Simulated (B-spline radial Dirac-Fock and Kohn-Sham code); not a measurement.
# Form factor and incoherent scattering function of Ra⁴⁰⁺

System: the Ra⁴⁰⁺ ion, configuration 1s2 2s2 2p6 3s2 3p6 3d10 4s2 4p6 4d10 4f2.

Input file task.json (cfg lists n, l and occupation; rrms is the nuclear radius in fm):

```json
{"items": [{
  "Z": 88,
  "q": 40,
  "cfg": [[1, 0, 2], [2, 0, 2], [2, 1, 6], [3, 0, 2], [3, 1, 6], [3, 2, 10], [4, 0, 2], [4, 1, 6], [4, 2, 10], [4, 3, 2]],
  "A": 226,
  "rrms": 5.7211,
  "do": ["scatter"],
  "s": [0.0, 0.05, 0.1, 0.15, 0.2, 0.25, 0.3, 0.35, 0.4, 0.45, 0.5, 0.6, 0.7, 0.8, 0.9, 1.0, 1.1, 1.2, 1.4, 1.6, 1.8, 2.0, 2.5, 3.0, 3.5, 4.0, 5.0, 6.0],
  "pz": [0, 0.1, 0.14, 0.19, 0.26, 0.36, 0.49, 0.68, 0.93, 1.3, 1.8, 2.4, 3.3, 4.6, 6.3, 8.6, 12.0, 16.0, 22.0, 31.0, 42.0],
  "hv_scatter": [1000, 2000, 5000, 20000, 30000, 200000, 500000, 1000000]
}]}
```

Command: `python xray_run.py task.json out`

Model: configuration-average Dirac-Fock orbitals. Program: a radial finite-basis atomic code. f₀ is the Fourier transform of the spherical electron density, S the Waller-Hartree incoherent function, and s = sin θ/λ.

```
s (Å⁻¹)      f₀       S
      0  48.000   0.000
   0.05  47.942   0.046
    0.1  47.769   0.181
   0.15  47.483   0.405
    0.2  47.086   0.713
   0.25  46.584   1.100
    0.3  45.981   1.559
   0.35  45.285   2.084
    0.4  44.502   2.667
   0.45  43.641   3.299
    0.5  42.709   3.973
    0.6  40.674   5.412
    0.7  38.471   6.924
    0.8  36.176   8.459
    0.9  33.858   9.980
      1  31.581  11.463
    1.1  29.397  12.895
    1.2  27.346  14.271
    1.4  23.740  16.860
    1.6  20.854  19.250
    1.8  18.634  21.457
      2  16.949  23.478
    2.5  14.088  27.694
      3  11.899  30.844
    3.5   9.879  33.255
      4   8.138  35.192
      5   5.881  38.171
      6   4.826  40.357
```

f₀ starts at the number of electrons, 48, and has fallen to half at s ≈ 1.39 Å⁻¹. The sum of ⟨r²⟩ over the electrons is 3.147 bohr².

Values without a named source are computed, but for edge energies of neutral atoms, which are taken from tables.
